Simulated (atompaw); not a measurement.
## Building the PAW (atompaw) potential for Ta (Z = 73) (PBE, scalar-relativistic).

* Element: Ta (Z = 73)
* Generator: atompaw 4.2.0.5
* Type: PAW
* Functional: PBE
* Relativity: scalar-relativistic
* Frozen core: [Kr] 4d10 4f14 5s2
* Valence charge: 11
* Reference configuration: 5p6 5d3 6s2 6p0
* Partial waves: 6s (bound): rc 3.00 bohr; 6s channel at 0.05 Ry: rc 3.00 bohr; 5p (bound): rc 2.00 bohr; 6p (bound, empty): rc 2.60 bohr; 5d (bound): rc 3.00 bohr; 5d channel at 1.35 Ry: rc 3.00 bohr
* Local potential: bessel scheme, radius 2.45 bohr
* Core correction: smooth core density matched at 1.65 bohr
* Augmentation charge: sinc compensation charge, radius 1.78 bohr; PAW radius 3.00 bohr; waves and projectors: custom polynom2 7 10 vanderbiltortho

All-electron outer shells of the reference configuration (PBE, scalar-relativistic, ld1.x):

```json
{"shell": "5s", "level (eV)": "-73.00", "outermost node (bohr)": "0.54", "outermost maximum (bohr)": "0.98"}
{"shell": "5p", "level (eV)": "-39.40", "outermost node (bohr)": "0.58", "outermost maximum (bohr)": "1.13"}
{"shell": "4f", "level (eV)": "-24.70", "outermost node (bohr)": "–", "outermost maximum (bohr)": "0.44"}
{"shell": "6s", "level (eV)": "-5.44", "outermost node (bohr)": "1.32", "outermost maximum (bohr)": "2.78"}
{"shell": "5d", "level (eV)": "-3.59", "outermost node (bohr)": "0.65", "outermost maximum (bohr)": "1.58"}
{"shell": "6p", "level (eV)": "-1.39", "outermost node (bohr)": "1.60", "outermost maximum (bohr)": "3.89"}
```

What the tests gave:

| Quantity | Value |
| --- | --- |
| Cutoffs needed | 21 Ry and 35 Ry (the cutoffs (Ry, on a coarse ladder) from which the occupation-weighted sum of valence levels, in a spherical-Bessel basis at the reference potential, stays within 10 and 1 mRy of its value at 400 Ry) |
| Ghost test | no extra level below or beside the all-electron valence levels (s, p, d, f tested) (spherical-Bessel basis up to 400 Ry, 20 bohr box) |
| Lowest eigenvalue of the overlap operator | 0.52 (p channel) |
| Overlap eigenvalues printed by atompaw (projector basis) | 0.249, 0.669, 2.05, 229, 346, 5.02e+03 |
| Share of each valence orbital outside the PAW sphere | 6s 54 %, 5p 0 %, 6p 86 %, 5d 20 % |

Generation and tests took about 14 s on one core of a shared server CPU.
